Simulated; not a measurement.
def2 core potentials replace the inner electrons of Bi.

B3LYP has the VWN-RPA correlation part, as in Gaussian. 

**BiSi28H36 (central Si replaced) (charge 0, multiplicity 2)**

Level of theory: B3LYP-D3(BJ)/def2-SVP // PBE-D3(BJ)/def2-SVP.

```
Item                                                  Value
-----------------------------  ----------------------------
highest occupied spin orbital                      -3.93 eV
dipole moment                                        0.09 D
total energy                                  -8340.7313 Ha
cost                           very roughly 22 core-minutes
```

Bonded distances (Å): Bi1–Si2 2.742, Bi1–Si3 2.742, Bi1–Si4 2.764, Bi1–Si5 2.742, Si2–Si6 2.346, Si2–Si8 2.345, Si2–Si11 2.346, Si3–Si7 2.346, Si3–Si9 2.345, Si3–Si12 2.346, Si4–Si10 2.344, Si4–Si14 2.344, Si4–Si15 2.344, Si5–Si13 2.345, Si5–Si16 2.346, Si5–Si17 2.346, Si6–Si18 2.364, Si6–Si20 2.365, Si6–H30 1.513, Si7–Si18 2.364, Si7–Si21 2.365, Si7–H31 1.513, Si8–Si19 2.364, Si8–Si22 2.364, Si8–H32 1.514, Si9–Si19 2.364, Si9–Si23 2.364, Si9–H33 1.514, Si10–Si20 2.365, Si10–Si21 2.365, Si10–H34 1.514, Si11–Si24 2.365, Si11–Si25 2.364, Si11–H35 1.513, Si12–Si26 2.365, Si12–Si27 2.364, Si12–H36 1.513, Si13–Si22 2.364, Si13–Si23 2.364, Si13–H37 1.514, Si14–Si24 2.365, Si14–Si28 2.365, Si14–H38 1.514, Si15–Si26 2.365, Si15–Si29 2.365, Si15–H39 1.514, Si16–Si25 2.364, Si16–Si28 2.365, Si16–H40 1.513, Si17–Si27 2.364, Si17–Si29 2.365, Si17–H41 1.513, Si18–H42 1.512, Si18–H43 1.504, Si19–H44 1.504, Si19–H45 1.512, Si20–H46 1.512, Si20–H47 1.504, Si21–H48 1.512, Si21–H49 1.504, Si22–H50 1.512, Si22–H51 1.504, Si23–H52 1.512, Si23–H53 1.504, Si24–H54 1.504, Si24–H55 1.512, Si25–H56 1.504, Si25–H57 1.512, Si26–H58 1.504, Si26–H59 1.512, Si27–H60 1.504, Si27–H61 1.512, Si28–H62 1.512, Si28–H63 1.504, Si29–H64 1.504, Si29–H65 1.512. Bond angles (°): Si2–Bi1–Si3 108.6, Si2–Bi1–Si4 110.3, Si2–Bi1–Si5 108.6, Si3–Bi1–Si4 110.3, Si3–Bi1–Si5 108.6, Si4–Bi1–Si5 110.3, Bi1–Si2–Si6 101.9, Bi1–Si2–Si8 103.3, Bi1–Si2–Si11 101.9, Si6–Si2–Si8 115.7, Si6–Si2–Si11 115.2, Si8–Si2–Si11 115.7, Bi1–Si3–Si7 101.9, Bi1–Si3–Si9 103.3, Bi1–Si3–Si12 101.9, Si7–Si3–Si9 115.7, Si7–Si3–Si12 115.2, Si9–Si3–Si12 115.7, Bi1–Si4–Si10 101.3, Bi1–Si4–Si14 101.3, Bi1–Si4–Si15 101.3, Si10–Si4–Si14 116.3, Si10–Si4–Si15 116.3, Si14–Si4–Si15 116.3, Bi1–Si5–Si13 103.3, Bi1–Si5–Si16 101.9, Bi1–Si5–Si17 101.9, Si13–Si5–Si16 115.7, Si13–Si5–Si17 115.7, Si16–Si5–Si17 115.2, Si2–Si6–Si18 114.1, Si2–Si6–Si20 114.3, Si2–Si6–H30 110.5, Si18–Si6–Si20 103.0, Si18–Si6–H30 107.3, Si20–Si6–H30 107.0, Si3–Si7–Si18 114.1, Si3–Si7–Si21 114.3, Si3–Si7–H31 110.5, Si18–Si7–Si21 103.0, Si18–Si7–H31 107.3, Si21–Si7–H31 107.0, Si2–Si8–Si19 114.1, Si2–Si8–Si22 114.1, Si2–Si8–H32 110.5, Si19–Si8–Si22 103.2, Si19–Si8–H32 107.2, Si22–Si8–H32 107.2, Si3–Si9–Si19 114.1, Si3–Si9–Si23 114.1, Si3–Si9–H33 110.5, Si19–Si9–Si23 103.2, Si19–Si9–H33 107.2, Si23–Si9–H33 107.2, Si4–Si10–Si20 114.3, Si4–Si10–Si21 114.3, Si4–Si10–H34 110.9, Si20–Si10–Si21 102.9, Si20–Si10–H34 106.9, Si21–Si10–H34 106.9, Si2–Si11–Si24 114.3, Si2–Si11–Si25 114.1, Si2–Si11–H35 110.5, Si24–Si11–Si25 103.1, Si24–Si11–H35 107.0, Si25–Si11–H35 107.3, Si3–Si12–Si26 114.3, Si3–Si12–Si27 114.1, Si3–Si12–H36 110.5, Si26–Si12–Si27 103.1, Si26–Si12–H36 107.0, Si27–Si12–H36 107.3, Si5–Si13–Si22 114.1, Si5–Si13–Si23 114.1, Si5–Si13–H37 110.5, Si22–Si13–Si23 103.1, Si22–Si13–H37 107.2, Si23–Si13–H37 107.2, Si4–Si14–Si24 114.3, Si4–Si14–Si28 114.3, Si4–Si14–H38 110.9, Si24–Si14–Si28 102.9, Si24–Si14–H38 106.9, Si28–Si14–H38 106.9, Si4–Si15–Si26 114.3, Si4–Si15–Si29 114.3, Si4–Si15–H39 110.9, Si26–Si15–Si29 102.9, Si26–Si15–H39 106.9, Si29–Si15–H39 106.9, Si5–Si16–Si25 114.1, Si5–Si16–Si28 114.3, Si5–Si16–H40 110.5, Si25–Si16–Si28 103.0, Si25–Si16–H40 107.3, Si28–Si16–H40 107.0, Si5–Si17–Si27 114.1, Si5–Si17–Si29 114.3, Si5–Si17–H41 110.5, Si27–Si17–Si29 103.0, Si27–Si17–H41 107.3, Si29–Si17–H41 107.0, Si6–Si18–Si7 113.7, Si6–Si18–H42 105.4, Si6–Si18–H43 112.1, Si7–Si18–H42 105.4, Si7–Si18–H43 112.1, H42–Si18–H43 107.5, Si8–Si19–Si9 113.8, Si8–Si19–H44 112.0, Si8–Si19–H45 105.4, Si9–Si19–H44 112.0, Si9–Si19–H45 105.4, H44–Si19–H45 107.4, Si6–Si20–Si10 114.4, Si6–Si20–H46 105.1, Si6–Si20–H47 112.0, Si10–Si20–H46 105.2, Si10–Si20–H47 112.1, H46–Si20–H47 107.4, Si7–Si21–Si10 114.4, Si7–Si21–H48 105.1, Si7–Si21–H49 112.0, Si10–Si21–H48 105.2, Si10–Si21–H49 112.1, H48–Si21–H49 107.4, Si8–Si22–Si13 113.8, Si8–Si22–H50 105.4, Si8–Si22–H51 112.0, Si13–Si22–H50 105.4, Si13–Si22–H51 112.1, H50–Si22–H51 107.4, Si9–Si23–Si13 113.8, Si9–Si23–H52 105.4, Si9–Si23–H53 112.0, Si13–Si23–H52 105.4, Si13–Si23–H53 112.1, H52–Si23–H53 107.4, Si11–Si24–Si14 114.4, Si11–Si24–H54 112.0, Si11–Si24–H55 105.1, Si14–Si24–H54 112.1, Si14–Si24–H55 105.1, H54–Si24–H55 107.4, Si11–Si25–Si16 113.7, Si11–Si25–H56 112.1, Si11–Si25–H57 105.4, Si16–Si25–H56 112.1, Si16–Si25–H57 105.4, H56–Si25–H57 107.5, Si12–Si26–Si15 114.4, Si12–Si26–H58 112.0, Si12–Si26–H59 105.1, Si15–Si26–H58 112.1, Si15–Si26–H59 105.1, H58–Si26–H59 107.4, Si12–Si27–Si17 113.7, Si12–Si27–H60 112.1, Si12–Si27–H61 105.4, Si17–Si27–H60 112.1, Si17–Si27–H61 105.4, H60–Si27–H61 107.5, Si14–Si28–Si16 114.4, Si14–Si28–H62 105.1, Si14–Si28–H63 112.1, Si16–Si28–H62 105.1, Si16–Si28–H63 112.0, H62–Si28–H63 107.4, Si15–Si29–Si17 114.4, Si15–Si29–H64 112.1, Si15–Si29–H65 105.1, Si17–Si29–H64 112.0, Si17–Si29–H65 105.1, H64–Si29–H65 107.4.
Charge 0, spin multiplicity 2.
